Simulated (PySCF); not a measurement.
PySCF was given this input:
```python
from pyscf import gto, scf, cc

mol = gto.M(
    atom='''
Si    0.066853   -0.426757    0.002742
O    -0.165911    1.059089   -0.006804
H    -0.984656   -1.434017   -0.000317
H     1.375997   -1.064103    0.016367
''',
    basis='6-31g*',
    charge=0,
    spin=0,
    verbose=4,
)

mf = scf.RHF(mol)
mf.kernel()

mycc = cc.CCSD(mf)
mycc.kernel()
et = mycc.ccsd_t()
print('E(CCSD(T)) = %.10f' % (mycc.e_tot + et))
```

Problem. What does this run give for the SCF-reference Mulliken (on the basis functions themselves) charges in atom order, SCF-reference dipole moment, SCF-reference HOMO-LUMO gap, MP2 correlation energy, nuclear repulsion energy, SCF-reference HOMO energy?

Solution. 
```json
{
 "SCF-reference Mulliken (on the basis functions themselves) charges in atom order": "Si1 0.96, O2 -0.71, H3 -0.13, H4 -0.13",
 "SCF-reference dipole moment": "4.16 D",
 "SCF-reference HOMO-LUMO gap": "13.42 eV",
 "MP2 correlation energy": "-0.2733 Eh",
 "nuclear_repulsion_energy": "53.0306 Eh",
 "SCF-reference HOMO energy": "-11.95 eV"
}
```
